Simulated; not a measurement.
Consider the substitution at a C–C bond: `CCC(CC)C(C)C` + `O[SiH](Br)O[SiH3]` → `CO[SiH](Br)O[SiH3]` + `CCC(C)C(C)C`.

Isolated molecules relaxed with PBE0-D4/def2-TZVP; ΔE leaves out vibrations. CCSD(T)/CBS adds triple-zeta CCSD(T) − MP2 to the extrapolated MP2 energy (def2 sets, frozen cores). DFT in def2-TZVPP. For Br outer-core shells are correlated without core-valence functions, which leaves a few kJ/mol of doubt a bond. Scalar relativity is left out up to krypton. Each species was taken in one conformer, which may not be the lowest.

`CCC(CC)C(C)C`:

```xyz
26

C     0.525   -1.843    1.306
C     0.628   -0.327    1.361
C     0.208    0.399    0.079
C     1.126    0.059   -1.099
C     2.610    0.245   -0.827
C    -1.272    0.176   -0.282
C    -1.707    1.034   -1.465
C    -2.201    0.441    0.896
H     0.857   -2.289    2.246
H    -0.501   -2.176    1.131
H     1.145   -2.264    0.509
H     1.658   -0.046    1.598
H     0.031    0.047    2.196
H     0.324    1.476    0.280
H     0.938   -0.972   -1.419
H     0.854    0.688   -1.950
H     2.819    1.249   -0.445
H     2.990   -0.471   -0.095
H     3.192    0.113   -1.742
H    -1.389   -0.876   -0.574
H    -1.174    0.787   -2.384
H    -2.774    0.902   -1.662
H    -1.540    2.096   -1.254
H    -2.040   -0.254    1.722
H    -3.246    0.347    0.589
H    -2.062    1.457    1.282
```

`O[SiH](Br)O[SiH3]`:

Cartesian coordinates in Å:
```
O -1.441 -1.851 0.796
Si -1.123 -0.686 -0.289
Br -2.226 1.172 0.252
O 0.448 -0.316 -0.358
Si 1.572 0.872 -0.175
H -1.374 -1.652 1.731
H -1.596 -1.177 -1.589
H 1.611 1.317 1.240
H 1.246 2.023 -1.052
H 2.884 0.298 -0.557
```

`CO[SiH](Br)O[SiH3]`:

Cartesian coordinates in Å:
```
C -2.385 -0.238 -0.807
O -1.082 0.247 -0.564
Si 0.282 -0.627 -0.604
Br 0.075 -2.366 0.771
O 1.497 0.312 -0.123
Si 2.160 1.057 1.187
H -3.076 0.601 -0.720
H -2.661 -1.003 -0.075
H -2.472 -0.662 -1.812
H 0.570 -1.163 -1.946
H 1.121 1.318 2.213
H 3.220 0.189 1.756
H 2.750 2.335 0.725
```

`CCC(C)C(C)C`:

```xyz
23

C    -0.557    0.577   -2.512
C    -0.632   -0.081   -1.144
C     0.428    0.414   -0.160
C     1.826   -0.016   -0.585
C     0.139    0.013    1.298
C    -1.066    0.751    1.866
C    -0.016   -1.489    1.497
H    -1.364    0.228   -3.161
H     0.385    0.361   -3.020
H    -0.646    1.665   -2.429
H    -1.628    0.098   -0.725
H    -0.540   -1.167   -1.258
H     0.403    1.513   -0.183
H     1.908   -1.105   -0.646
H     2.578    0.335    0.127
H     2.091    0.385   -1.566
H     1.015    0.334    1.877
H    -0.964    1.833    1.745
H    -1.181    0.543    2.933
H    -1.996    0.446    1.377
H     0.843   -2.046    1.116
H    -0.911   -1.866    0.995
H    -0.116   -1.726    2.559
```

```csv
level,ΔE (eV)
PBE-D4,0.48
PBE0-D4,0.51
PBE,0.46
r2SCAN,0.48
HF/def2-TZVPP,0.32
MP2/def2-TZVPP,0.58
CCSD(T)/def2-TZVPP,0.52
MP2/def2-QZVPP,0.59
```

Question: What does CCSD(T)/CBS give? (Best estimate.)

Answer: the program gave: +0.54 eV. The listed levels differ from it by -0.06, -0.03, -0.08, -0.06, -0.22, 0.04, -0.02, 0.05 eV.

Largest T1 diagnostic among the species: 0.010.

The D4 term adds +0.04 eV with B3LYP and +0.03 eV with PBE0; it sums over pairs of atoms, weighted by their polarisabilities, and B3LYP, whose exchange is more repulsive, gets the larger term. In def2-TZVPP, CCSD(T) changes the Hartree–Fock value by +0.20 eV (the triples alone add +0.02 eV) and MP2 changes it by +0.26 eV.

B3LYP here is the variant with VWN-RPA as its local correlation; programs differ in this.

CCSD(T)/CBS has its own doubt, a few kJ/mol and more with outer-core shells, so smaller differences from it don't rank the levels.

Wall-clock times of runs on species here (10 to 26 atoms): PBE-D4/def2-TZVPP single point (4 runs), 2.1 to 8 s each on 2 to 6 threads, plus one NVIDIA H100 GPU for 3 of the runs; PBE0-D4/def2-TZVPP single point (4 runs), 2.6 to 12 s each on 2 to 6 threads, plus one NVIDIA H100 GPU for 3 of the runs; MP2/def2-QZVPP single point (4 runs), 4.9 to 24 s each on 2 to 6 threads, plus one NVIDIA H100 GPU for 3 of the runs; CCSD(T)/def2-TZVPP single point (4 runs), 17 s to 3.7 min each on 2 to 6 threads, plus one NVIDIA H100 GPU for 3 of the runs; PBE0-D4/def2-TZVP relaxation (4 runs), 8.5 s to 4.5 min each on 2 to 6 threads, plus one NVIDIA H100 GPU for 3 of the runs; PBE0-D4/def2-TZVP vibrational analysis, 3 min on 4 threads. They ran on AMD EPYC 7B13 or AMD EPYC 7R13 (where recorded). Some hosts and some GPUs were shared, so the times are rough. The program was a development build.
